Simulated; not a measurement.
Values are calculated unless marked as measured or tabulated.
Q: Db3+, configuration [Xe] 4f14 5d10 5f14 6s1 6p6 6d3 (not the ground configuration). Level of theory: scalar-relativistic Kohn-Sham, SCAN, spin-polarised, spherical densities, finite nucleus; open shells are filled with parallel spins first (spin-orbit coupling, left out, can overturn this in heavy ions); meta-GGA in the generalised Kohn-Sham scheme; Fermi nuclear charge, rms radius 5.96 fm (estimated from 0.836 A^(1/3) + 0.57 fm) (a radial shooting solver on a logarithmic mesh with Libxc functionals). Some entries of the table are withheld. Estimate them.

| orbital | occ. | eigenvalue (hartree) | <1/r> (bohr^-1) |
|---|---|---|---|
| 1s up | 1 | -5946.829 | 159.7 |
| 1s down | 1 | -5946.822 | 159.7 |
| 2s up | 1 | -1176.187 | 37.76 |
| 2s down | 1 | -1176.182 | 37.76 |
| 2p up | 3 | -921.8866 | 28.73 |
| 2p down | 3 | -921.8808 | 28.73 |
| 3s up | 1 | -310.6886 | 13.67 |
| 3s down | 1 | -310.6863 | 13.67 |
| 3p up | 3 | -241.9154 | 11.20 |
| 3p down | 3 | -241.9128 | 11.20 |
| 3d up | 5 | -194.1031 | 10.19 |
| 3d down | 5 | -194.0985 | 10.19 |
| 4s up | 1 | -86.40700 | 5.986 |
| 4s down | 1 | -86.40089 | 5.985 |
| 4p up | 3 | -64.03670 | 5.045 |
| 4p down | 3 | -64.03120 | 5.045 |
| 4d up | 5 | -45.72890 | 4.534 |
| 4d down | 5 | -45.72113 | 4.534 |
| 4f up | 7 | -27.87549 | 4.185 |
| 4f down | 7 | -27.86674 | 4.185 |
| 5s up | 1 | -21.63613 | 2.791 |
| 5s down | 1 | -21.63195 | 2.788 |
| 5p down | 3 | -14.38563 | 2.342 |
| 5p up | 3 | -14.38220 | 2.344 |
| 5d down | 5 | -7.93208 | 1.986 |
| 5d up | 5 | -7.93177 | 1.987 |
| 6s up | 1 | -4.21617 | 1.205 |
| 6p up | 3 | -2.48668 | 0.9277 |
| 6p down | 3 | -2.43714 | 0.9429 |
| 5f up | 7 | -2.03929 | (1) |
| 5f down | 7 | -2.01331 | (2) |
| 6d up | 3 | (3) | 0.6345 |

A: 
(1) 5f up <1/r> (bohr^-1): 1.478
(2) 5f down <1/r> (bohr^-1): 1.487
(3) 6d up eigenvalue (hartree): -1.11120

The run behind this took 0.33 s (wall time) on one thread (processor not recorded).
